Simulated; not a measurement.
The numbers below are computed, except where a source is named.
Am IV, 92 electrons, occupied as [Rn] 5f6. Level of theory: Dirac Kohn-Sham, PBE, spin-unpolarised, spherical densities, finite nucleus; open shells are shared between the two j in proportion to 2j + 1; Fermi nuclear charge, rms radius 5.8948 fm (a radial shooting solver on a logarithmic mesh with Libxc functionals).

Unscreened Slater integrals over Kohn-Sham orbitals (cm^-1). Large and small components are both included.

F0(5f7/2,5f7/2): 158470
F2(5f7/2,5f7/2): 78221
F4(5f7/2,5f7/2): 50800
F6(5f7/2,5f7/2): 37185
F0(5f7/2,5f5/2): 160480
F2(5f7/2,5f5/2): 79259
F4(5f7/2,5f5/2): 51501
G2(5f7/2,5f5/2): 79160
G4(5f7/2,5f5/2): 51449
G6(5f7/2,5f5/2): 37674
F0(5f7/2,6p3/2): 127140
F2(5f7/2,6p3/2): 56586
G2(5f7/2,6p3/2): 37656
G4(5f7/2,6p3/2): 27770
F0(5f7/2,6p1/2): 139850
G4(5f7/2,6p1/2): 36303
F0(5f5/2,5f5/2): 162570
F2(5f5/2,5f5/2): 80392
F4(5f5/2,5f5/2): 52280
F0(5f5/2,6p3/2): 128060
F2(5f5/2,6p3/2): 56167
G2(5f5/2,6p3/2): 36302
G4(5f5/2,6p3/2): 26935
F0(5f5/2,6p1/2): 141090
G2(5f5/2,6p1/2): 49271
F0(6p3/2,6p3/2): 113140
F2(6p3/2,6p3/2): 62118
F0(6p3/2,6p1/2): 120310
G2(6p3/2,6p1/2): 61741
F0(6p1/2,6p1/2): 129790

Run time: the run behind this took 0.18 s of wall time on one thread (processor not recorded).
